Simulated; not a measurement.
Initial-state core-level shifts of neutral francium when its valence configuration changes from [Rn] 7s1. Method: scalar-relativistic Kohn-Sham, PBE, spin-polarised, spherical densities, point nucleus; open shells are filled with parallel spins first (spin-orbit coupling, left out, can overturn this in heavy ions); computed with a radial shooting solver on a logarithmic mesh with Libxc functionals. Shifts are changes of the shell-averaged eigenvalues in eV (positive: less bound).

valence,1s,2p,3s,6p
7p1,-1.489,-1.489,-1.491,-1.432
6d1,-0.605,-0.589,-0.590,-0.546
6d0.5 7p0.5,-1.010,-1.001,-1.003,-0.956

Timing: 4 timed runs behind this took 0.36 to 0.43 s of wall time each, on one thread (processor not recorded).
